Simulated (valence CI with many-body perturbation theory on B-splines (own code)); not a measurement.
E1 transitions of Sg XXVI

Level of theory: relativistic CI+MBPT: three valence electrons over a frozen Dirac-Fock core [Xe] 4f14 5d10, radial functions for each j: 8 s, 8 p, 9 d, 9 f, 6 g, 3 h, 2 i, with the one-electron correlation potential Σ1 (screened to all orders), the two-electron term Σ2, the three-electron term Σ3, Breit, model QED; selected single and double excitations, second order for the rest (own B-spline code, finite nucleus).

No measured spectrum was set against this ion. As an estimate, terms of the open shell hold to a few per cent of their energy, and close levels can change places; configurations with another count of f electrons can be misplaced by thousands of cm⁻¹. Core correlation moves these levels by up to 13000 cm⁻¹, and in measured spectra 5 to 20 % of such shifts remained as error; rates that hang on mixing are uncertain with them. The start configuration was taken from a lighter ion of the sequence.

Lines 151 to 200 of 222 in falling wavelength, among levels below 194420 cm⁻¹, chosen from the strongest by gf and those to the six lowest levels. Wavelengths and rates use the calculated energies, so an error of 2000 cm⁻¹ moves a line at 112.1 nm by 2.2 % and its rate by three times that or more. Electric multipoles are in the length gauge, E1 and E2 with the static RPA response of the core. Weak lines are less certain than strong ones. Lines between different terms over intervals too small for the method are left out, as are lines whose strength nearly cancels. Where a level lies close to another of its J and parity, the split of strength between their lines is uncertain. The highest levels of a list are the least certain.

Levels are named by their leading jj configuration (3d3/2^4 stands for four electrons in 3d with j = 3/2), which in mixed levels can hold well under half, so a name can repeat and another be missing. Letters in brackets count levels of one name in rising energy.

| λ vac (nm) | Upper | Lower | A (s⁻¹) | S (a.u.) |
| --- | --- | --- | --- | --- |
| 112.1 | (5f5/2^2 5f7/2) J=5/2 [a] | (5f5/2^2 6s) J=7/2 | 1.85e+03 | 7.73e-06 |
| 110.9 | (5f5/2 5f7/2 6s) J=3/2 [b] | (5f5/2 6s^2) J=5/2 | 8.78e+04 | 2.37e-04 |
| 109.5 | (5f5/2^2 5f7/2) J=7/2 [a] | (5f5/2^2 6s) J=7/2 | 2.07e+03 | 1.08e-05 |
| 109.3 | (5f5/2 5f7/2^2) J=11/2 [b] | (5f5/2 5f7/2 6s) J=9/2 [b] | 8.03e+04 | 6.21e-04 |
| 108.6 | (5f5/2^2 5f7/2) J=7/2 [b] | (5f5/2^2 6s) J=9/2 | 9.65e+03 | 4.88e-05 |
| 106.2 | (5f5/2 5f7/2^2) J=9/2 [c] | (5f5/2 5f7/2 6s) J=11/2 [b] | 1.37e+04 | 8.11e-05 |
| 105.8 | (5f5/2^2 5f7/2) J=1/2 | (5f5/2^2 6s) J=3/2 | 4.44e+04 | 5.20e-05 |
| 105.6 | (5f5/2^2 5f7/2) J=3/2 [b] | (5f5/2^2 6s) J=3/2 | 7.06e+03 | 1.64e-05 |
| 105.5 | (5f5/2^2 5f7/2) J=5/2 [b] | (5f5/2^2 6s) J=3/2 | 3.35e+02 | 1.16e-06 |
| 105.4 | (5f5/2 5f7/2^2) J=1/2 | (5f5/2^2 6s) J=1/2 | 3.31e+05 | 3.83e-04 |
| 103.5 | (5f5/2 5f7/2^2) J=3/2 [b] | (5f5/2 5f7/2 6s) J=5/2 [a] | 1.07e+05 | 2.35e-04 |
| 103.2 | (5f5/2^2 5f7/2) J=7/2 [c] | (5f5/2 5f7/2 6s) J=9/2 [a] | 2.92e+04 | 1.27e-04 |
| 100.4 | (5f5/2 5f7/2^2) J=5/2 [b] | (5f5/2 5f7/2 6s) J=7/2 [b] | 1.26e+04 | 3.78e-05 |
| 100.3 | (5f5/2 5f7/2^2) J=7/2 [b] | (5f5/2 5f7/2 6s) J=5/2 [b] | 7.20e+04 | 2.87e-04 |
| 99.62 | (5f5/2^2 5f7/2) J=7/2 [b] | (5f5/2^2 6s) J=7/2 | 4.63e+02 | 1.81e-06 |
| 99.34 | (5f5/2 5f7/2^2) J=11/2 [b] | (5f5/2 5f7/2 6s) J=9/2 [a] | 6.26e+04 | 3.64e-04 |
| 98.83 | (5f5/2^2 5f7/2) J=11/2 [b] | (5f5/2^2 6s) J=9/2 | 1.82e+04 | 1.04e-04 |
| 97.69 | (5f5/2 5f7/2^2) J=5/2 [b] | (5f5/2 5f7/2 6s) J=5/2 [a] | 1.42e+04 | 3.91e-05 |
| 96.20 | (5f5/2 5f7/2^2) J=11/2 [b] | (5f5/2 5f7/2 6s) J=11/2 [a] | 2.69e+04 | 1.42e-04 |
| 95.50 | (5f7/2^3) J=15/2 | (5f5/2 5f7/2 6s) J=13/2 | 1.17e+04 | 8.02e-05 |
| 93.93 | (5f5/2^2 5f7/2) J=9/2 [b] | (5f5/2^2 6s) J=9/2 | 3.44e+04 | 1.41e-04 |
| 92.88 | (5f7/2^3) J=9/2 | (5f5/2 5f7/2 6s) J=11/2 [b] | 8.89e+04 | 3.52e-04 |
| 91.97 | (5f5/2^2 5f7/2) J=5/2 [b] | (5f5/2^2 6s) J=7/2 | 5.05e+03 | 1.16e-05 |
| 90.63 | (5f5/2 5f7/2^2) J=9/2 [c] | (5f5/2 5f7/2 6s) J=7/2 [b] | 7.62e+04 | 2.80e-04 |
| 89.16 | (5f5/2 5f7/2^2) J=7/2 [a] | (5f5/2^2 6s) J=5/2 | 2.26e+04 | 6.32e-05 |
| 88.64 | (5f5/2 5f7/2^2) J=7/2 [b] | (5f5/2 5f7/2 6s) J=7/2 [b] | 1.45e+05 | 3.99e-04 |
| 87.30 | (5f5/2 5f7/2^2) J=9/2 [c] | (5f5/2 5f7/2 6s) J=9/2 [b] | 1.61e+04 | 5.29e-05 |
| 87.17 | (5f5/2^2 5f7/2) J=9/2 [b] | (5f5/2^2 6s) J=7/2 | 1.05e+04 | 3.44e-05 |
| 87.10 | (5f7/2^2 6s) J=7/2 | (5f5/2 6s^2) J=5/2 | 4.34e+04 | 1.13e-04 |
| 86.49 | (5f5/2 5f7/2^2) J=7/2 [b] | (5f5/2 5f7/2 6s) J=5/2 [a] | 1.53e+05 | 3.92e-04 |
| 86.22 | (5f5/2 5f7/2^2) J=3/2 [a] | (5f5/2^2 6s) J=5/2 | 3.71e+04 | 4.70e-05 |
| 85.46 | (5f5/2 5f7/2^2) J=7/2 [b] | (5f5/2 5f7/2 6s) J=9/2 [b] | 1.86e+05 | 4.59e-04 |
| 82.24 | (5f5/2 5f7/2^2) J=9/2 [a] | (5f5/2^2 6s) J=9/2 | 3.40e+04 | 9.32e-05 |
| 81.75 | (5f5/2 5f7/2^2) J=3/2 [a] | (5f5/2^2 6s) J=3/2 | 3.16e+04 | 3.41e-05 |
| 81.57 | (5f5/2 5f7/2^2) J=7/2 [c] | (5f5/2 5f7/2 6s) J=5/2 [a] | 6.16e+04 | 1.32e-04 |
| 81.13 | (5f5/2 5f7/2^2) J=5/2 [a] | (5f5/2^2 6s) J=5/2 | 6.64e+04 | 1.05e-04 |
| 80.77 | (5f7/2^3) J=9/2 | (5f5/2 5f7/2 6s) J=7/2 [b] | 2.86e+04 | 7.44e-05 |
| 80.53 | (5f5/2 5f7/2^2) J=7/2 [a] | (5f5/2^2 6s) J=9/2 | 8.62e+04 | 1.78e-04 |
| 80.33 | (5f5/2 5f7/2^2) J=7/2 [b] | (5f5/2 5f7/2 6s) J=7/2 [a] | 1.39e+04 | 2.84e-05 |
| 79.73 | (5f5/2^2 5f7/2) J=7/2 [c] | (5f5/2^2 6s) J=5/2 | 1.96e+03 | 3.93e-06 |
| 79.23 | (5f5/2 5f7/2^2) J=7/2 [b] | (5f5/2 5f7/2 6s) J=9/2 [a] | 2.64e+04 | 5.18e-05 |
| 79.23 | (5f5/2 5f7/2^2) J=11/2 [a] | (5f5/2^2 6s) J=9/2 | 2.95e+03 | 8.69e-06 |
| 79.02 | (5f7/2^2 6s) J=5/2 | (5f5/2 6s^2) J=5/2 | 9.57e+04 | 1.40e-04 |
| 78.12 | (5f7/2^3) J=9/2 | (5f5/2 5f7/2 6s) J=9/2 [b] | 9.91e+04 | 2.33e-04 |
| 77.16 | (5f5/2 5f7/2^2) J=5/2 [a] | (5f5/2^2 6s) J=3/2 | 5.34e+02 | 7.26e-07 |
| 77.01 | (5f5/2 5f7/2^2) J=9/2 [a] | (5f5/2^2 6s) J=7/2 | 1.62e+01 | 3.65e-08 |
| 75.51 | (5f5/2 5f7/2^2) J=7/2 [a] | (5f5/2^2 6s) J=7/2 | 3.37e+04 | 5.73e-05 |
| 75.08 | (5f5/2 5f7/2^2) J=7/2 [c] | (5f5/2 5f7/2 6s) J=9/2 [a] | 1.86e+05 | 3.11e-04 |
| 73.94 | (5f5/2 5f7/2^2) J=1/2 | (5f5/2^2 6s) J=3/2 | 2.89e+03 | 1.15e-06 |
| 73.66 | (5f5/2 5f7/2^2) J=3/2 [b] | (5f5/2^2 6s) J=5/2 | 5.69e+05 | 4.49e-04 |

The run behind this needed 3 min of wall time on one thread of Arm Neoverse V1. The host was shared, so the time is rough.
